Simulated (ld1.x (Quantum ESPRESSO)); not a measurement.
**Building the TM potential for samarium (PBEsol, non-relativistic).**

The input file (ld1.x (Quantum ESPRESSO) 7.5):

```
&input
   title='Sm', zed=62., rel=0, dft='PBESOL', iswitch=3,
   config='[Xe] 4f5 5d1 6s1.75 6p0.25',
   nld=3, rlderiv=2.70, eminld=-5.0, emaxld=5.0, deld=0.02
 /
 &inputp
   pseudotype=2, tm=.true., lloc=-2, rcloc=1.05,
   nlcc=.false.,
   file_pseudopw='Sm.UPF', file_wfcaegen='ae.wfc', file_wfcncgen='nc.wfc', file_beta='beta', file_chi='chi'
 /
3
5S  1  0   2.00   0.00  1.35  1.35  0.0
5P  2  1   6.00   0.00  2.50  2.50  0.0
5D  3  2   1.00   0.00  1.95  1.95  0.0
 &test
   configts(1)='5s2 5p6 5d1 6s1.75 6p0.25'
 /
```

Command:

```bash
ld1.x < Sm.in > Sm.out
```

Output (shortened: banner, matrices, multipoles, cross overlaps and the repeated all-electron block are left out):

```
[... start of the log left out ...]

      Wfc   5S  rcut= 1.347  Using Troullier-Martins method

      Wfc   5P  rcut= 2.516  Using Troullier-Martins method

      Wfc   5D  rcut= 1.960  Using Troullier-Martins method

       Warning: n=2, l=0 expected 1 nodes, found 2
       Setting wfc to zero for this iteration
       (This warning will only be printed once per wavefunction)

     ------------------- End of pseudopotential generation -------------------

     Computing logarithmic derivative in   2.69564

       Warning: n=2, l=1 expected 0 nodes, found 1
       Setting wfc to zero for this iteration
       (This warning will only be printed once per wavefunction)

       Warning: n=3, l=1 expected 1 nodes, found 0
       Setting wfc to zero for this iteration
       (This warning will only be printed once per wavefunction)

       Warning: n=1, l=0 expected 0 nodes, found 2
       Setting wfc to zero for this iteration
       (This warning will only be printed once per wavefunction)

     [... 2 repeated lines left out ...]
       (This warning will only be printed once per wavefunction)

 %%%%%%%%%%%%%%%%%%%%%%%%%%%%%%%%%%%%%%%%%%%%%%%%%%%%%%%%%%%%%%%%%%%%%%%%%%%%%%
     Error in routine run_pseudo (1):
     Errors in PS-KS equation
 %%%%%%%%%%%%%%%%%%%%%%%%%%%%%%%%%%%%%%%%%%%%%%%%%%%%%%%%%%%%%%%%%%%%%%%%%%%%%%

     stopping ...
```

The run stopped because the pseudo-atom solver did not find the valence states with the expected number of nodes, which is the usual sign of a ghost state.

The run took about 1.3 s on one core of a shared server CPU.
